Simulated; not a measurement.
Reactions of CH6ClNSi (`NC[SiH2]Cl`).

Gas-phase electronic energies from the program, PBE0-D4/def2-TZVP geometries. CBS: MP2 limit from def2 TZ/QZ plus the TZ coupled-cluster correction, frozen cores. This one scheme is used for every species. Double bonds are as drawn, so ΔE can hold a change between cis and trans. Functionals use def2-TZVPP. B3LYP here is the variant with VWN-RPA as its local correlation; programs differ in this. Elements past krypton have def2 core potentials. For Cd, Ga, Ge, I outer-core shells are correlated without core-valence functions, which leaves a few kJ/mol of doubt a bond. Scalar relativity is left out up to krypton. Each species was taken in one conformer, which may not be the lowest.

```json
{"reaction": "`NC[SiH2]Cl` + `CS[Si](F)(F)Cl` → `F[Si](F)(Cl)S[SiH2]Cl` + `CCN`", "CCSD(T)/CBS(def2) (kcal/mol)": "-20.2"}
{"reaction": "`NC[SiH2]Cl` + `CO[SiH2][GeH3]` → `CO[SiH2][SiH2]Cl` + `N[CH2][GeH3]`", "CCSD(T)/CBS(def2) (kcal/mol)": "8.7"}
{"reaction": "`NC[SiH2]Cl` + `[AlH2][SiH2]C[SiH3]` → `NC[SiH2][AlH2]` + `[SiH3]C[SiH2]Cl`", "CCSD(T)/CBS(def2) (kcal/mol)": "?"}
{"reaction": "`NC[SiH2]Cl` + `C[BH][GeH3]` → `NC[SiH2][GeH3]` + `CBCl`", "CCSD(T)/CBS(def2) (kcal/mol)": "-5.8"}
{"reaction": "`NC[SiH2]Cl` + `[NH2][Cd][O][SiH3]` → `NC[SiH2]N` + `[SiH3][O][Cd][Cl]`", "CCSD(T)/CBS(def2) (kcal/mol)": "?"}
{"reaction": "`NC[SiH2]Cl` + `C=C[SiH2]S[SiH](Cl)Cl` → `C=C[SiH2]CN` + `Cl[SiH2]S[SiH](Cl)Cl`", "CCSD(T)/CBS(def2) (kcal/mol)": "5.1"}
{"reaction": "`NC[SiH2]Cl` + HI → `Cl[SiH2]CI` + NH₃", "CCSD(T)/CBS(def2) (kcal/mol)": "?"}
{"reaction": "`NC[SiH2]Cl` + `C#[C][Ga]([F])[Cl]` → `C#C[SiH2]CN` + `[F][Ga]([Cl])[Cl]`", "CCSD(T)/CBS(def2) (kcal/mol)": "-1.5"}
{"reaction": "`NC[SiH2]Cl` + `[CH3][GeH2][SiH2]Cl` → `NC[SiH2][SiH2]Cl` + `[CH3][GeH2][Cl]`", "CCSD(T)/CBS(def2) (kcal/mol)": "9.6"}
{"reaction": "`NC[SiH2]Cl` + `O/C=C(\\O)F` → `O/C=C(\\O)[SiH2]Cl` + `NCF`", "CCSD(T)/CBS(def2) (kcal/mol)": "-13.2"}
```

Fill in the missing values. (Estimate.)

The calculation gave: `NC[SiH2]Cl` + `[AlH2][SiH2]C[SiH3]` → `NC[SiH2][AlH2]` + `[SiH3]C[SiH2]Cl`: +2.9 kcal/mol; `NC[SiH2]Cl` + `[NH2][Cd][O][SiH3]` → `NC[SiH2]N` + `[SiH3][O][Cd][Cl]`: -17.4 kcal/mol; `NC[SiH2]Cl` + HI → `Cl[SiH2]CI` + NH₃: -12.1 kcal/mol.

Largest T1 diagnostic: 0.015, for `[NH2][Cd][O][SiH3]`.

Wall times of runs on species here (2 to 14 atoms): PBE0-D4/def2-TZVPP single point (31 runs), 0.35 to 8.5 s each on 2 to 4 threads, plus one NVIDIA H100 GPU for 3 of the runs; PBE0-D4/def2-TZVP relaxation (31 runs), 2 s to 2 min each on 2 to 4 threads, plus one NVIDIA H100 GPU for 3 of the runs; CCSD(T)/def2-TZVPP single point (31 runs), 0.8 s to 6.9 min each on 2 to 4 threads, plus one NVIDIA H100 GPU for 4 of the runs; PBE0-D4/def2-TZVP vibrational analysis (20 runs), 3.6 s to 6.5 min each on 2 to 4 threads. They ran on various AMD EPYC, Arm Neoverse and Intel Xeon processors (where recorded). Some hosts and some GPUs were shared, so the times are rough. The program was a development build.
